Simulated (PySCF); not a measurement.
ClSn, doublet, geometry from GFN2-xTB (such geometries of metal compounds can be far from the true shape) (core potentials on Sn).

PySCF was given this input:
```python
from pyscf import gto, scf, dft

mol = gto.Mole()
mol.atom = '''
    Sn   -0.00000000   -0.00000000   -0.60000371
    Cl    0.00000000    0.00000000    1.76471678
'''
mol.basis = 'def2-tzvp'
mol.ecp = {'Sn': 'def2-tzvp'}
mol.spin = 1
mol.verbose = 4
mol.build()

mf = dft.UKS(mol)
mf.xc = 'pbe0'
mf.kernel()
```

Q: What is the computed HOMO energy (PBE0/def2-TZVP in PySCF)?

A: -4.96 eV

Q: Estimate the dipole moment that PBE0/def2-TZVP returns for this input.

A: 2.60 D

These values belong to the state on which the SCF converged, which isn't shown to be the lowest.
